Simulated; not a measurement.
`CO[AsH][SiH3]` + `CC(O)O` → `CC(O)O[SiH3]` + `CO[AsH2]`  (cleavage of the Si–As bond)

Computed with an electronic-structure code on PBE0-D4/def2-TZVP structures; ΔE is electronic, products minus reactants. CBS: MP2 limit from def2 TZ/QZ plus the TZ coupled-cluster correction, frozen cores. DFT in def2-TZVPP. B3LYP here is the variant with VWN-RPA as its local correlation; programs differ in this. For As outer-core shells are correlated without core-valence functions, which leaves a few kJ/mol of doubt a bond. Scalar relativity is left out up to krypton. One conformer a species, not always the lowest.

```csv
level,ΔE (kJ/mol),difference from CCSD(T)/CBS
PBE-D4,-42.9,17.4
r2SCAN-D4,-57.0,3.3
PBE0-D4,-48.3,12.0
B3LYP-D4,-61.5,-1.2
ωB97X-V,-62.0,-1.7
ωB97M-V,-62.6,-2.3
B2PLYP,-63.5,-3.2
PBE,-41.9,18.4
r2SCAN,-56.5,3.8
PBE0,-47.5,12.8
B3LYP,-60.2,0.1
HF/def2-TZVPP,-79.8,-19.5
MP2/def2-TZVPP,-64.2,-3.9
SCS-MP2/def2-TZVPP,-68.7,-8.4
CCSD/def2-TZVPP,-64.6,-4.3
CCSD(T)/def2-TZVPP,-62.2,-1.9
HF/def2-QZVPP,-81.9,-21.6
MP2/def2-QZVPP,-63.8,-3.5
SCS-MP2/def2-QZVPP,-68.5,-8.2
HF/CBS(def2),-82.2,-21.9
MP2/CBS(def2),-62.3,-2.0
CCSD/CBS(def2),-62.7,-2.4
CCSD(T)/CBS,-60.3,0
```

Largest T1 diagnostic among the species: 0.012.

From PBE to PBE0 (25 % exact exchange), in def2-TZVPP and without D4, ΔE moves by −5.6 kJ/mol. In def2-TZVPP, CCSD(T) changes the Hartree–Fock value by +17.6 kJ/mol (the triples alone add +2.3 kJ/mol) and MP2 changes it by +15.6 kJ/mol.

CCSD(T)/CBS has its own doubt, a few kJ/mol and more with outer-core shells, so smaller differences from it don't rank the levels.

Wall times of runs on species here (8 to 13 atoms): PBE-D4/def2-TZVPP single point (4 runs), 2 to 5.5 s each on 2 to 4 threads; PBE0-D4/def2-TZVP vibrational analysis (3 runs), 78 s to 13 min each on 2 threads. They ran on Arm Neoverse V1 or Arm Neoverse V2 (where recorded). Some hosts were shared, and the program was a development build.
